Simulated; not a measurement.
Input (B3LYP/def2-TZVPD):

Input:
```yaml
crystal:
  periodic: [false, false, false]
  atoms:
    - {symbol: Y, position_ang: [0.49225411, -0.23530541, -0.28512371]}
    - {symbol: Cl, position_ang: [-0.65135885, 1.69621407, -0.99974866]}
    - {symbol: Cl, position_ang: [-0.47792998, -1.15639578, 1.65385600]}
basis:
  gaussian:
    orbitals: def2-TZVPD
hamiltonian:
  xc: {name: B3LYP}
total_charge: 1
output: {forces: true}
```

Output:

```
Functional definition: B3LYP
integrals: 0.06 GiB planned
959 factors; their error is unknown
mean field: 0.50 GiB planned
mean field evaluation 1: about -26079.6237 eV, gradient 5.4e1 eV
mean field evaluation 2: about -25922.0069 eV, gradient 2.5e2 eV
mean field evaluation 4: about -26086.9314 eV, gradient 1.1e1 eV
mean field evaluation 8: about -26087.2757 eV, gradient 1.1e-1 eV
mean field evaluation 16: about -26087.3336 eV, gradient 8.0e-5 eV
mean field -26087.33358927 eV, -958.6918267757 hartree, gradient 2.4e-5 eV, S^2 0.000000; 0 other end points of the search recorded, 0 dependent functions left out
the calculation of the forces begins
reference -26087.33385729 eV, -958.6918366254 hartree; 22, 22 occupied and 110, 110 virtual orbitals, 959 factors
Total energy: -26087.33385729 eV, -958.6918366254 hartree
Atom 0 at     0.492254    -0.235305    -0.285124 Å, force     0.015220    -0.007275    -0.008816 eV/Å
Atom 1 at    -0.651359     1.696214    -0.999749 Å, force    -0.009664     0.037421    -0.027019 eV/Å
Atom 2 at    -0.477930    -1.156396     1.653856 Å, force    -0.005556    -0.030146     0.035835 eV/Å
Dipole moment:     1.164968    -0.556874    -0.674774 e Å
```
